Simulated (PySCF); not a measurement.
Stepwise substitution at one centre (Al CH3-OH). Isolated molecules, 0 K electronic values unless said otherwise. One relaxed conformer stands for each flexible species; it need not be the lowest. Strings in code marks are SMILES.

The numbers are results of PBE-D3(BJ)/def2-TZVP // r2SCAN-D4/def2-TZVP in PySCF 2.14.0, not measurements. Excitations are Tamm–Dancoff values on a coarser integration grid. The basis has no diffuse functions, so Rydberg states are missing or too high.

| species | T1 excitation (TDA) (eV) | LUMO (eV) | HOMO–LUMO gap (eV) | S1–T1 gap (TDA) (eV) |
|---|---|---|---|---|
| 0 of 3 CH3 replaced by OH (`[CH3][Al]([CH3])[CH3]`) | 4.93 | -1.13 | 5.14 | 0.28 |
| 1 of 3 CH3 replaced by OH | 5.42 | -0.71 | ? | 0.29 |
| 2 of 3 CH3 replaced by OH (`[CH3][Al]([OH])[OH]` (O–Al–O–H torsion -1°, O–Al–O–H torsion 1°)) | 6.05 | ? | 6.21 | ? |
| 3 of 3 CH3 replaced by OH | ? | -1.31 | 5.98 | 0.24 |

**Question.** Some entries are withheld; supply them.

**Answer.** 
- 1 of 3 CH3 replaced by OH, HOMO–LUMO gap (eV): 5.63
- 2 of 3 CH3 replaced by OH (`[CH3][Al]([OH])[OH]` (O–Al–O–H torsion -1°, O–Al–O–H torsion 1°)), LUMO (eV): -0.93
- 2 of 3 CH3 replaced by OH (`[CH3][Al]([OH])[OH]` (O–Al–O–H torsion -1°, O–Al–O–H torsion 1°)), S1–T1 gap (TDA) (eV): 0.25
- 3 of 3 CH3 replaced by OH, T1 excitation (TDA) (eV): 5.81
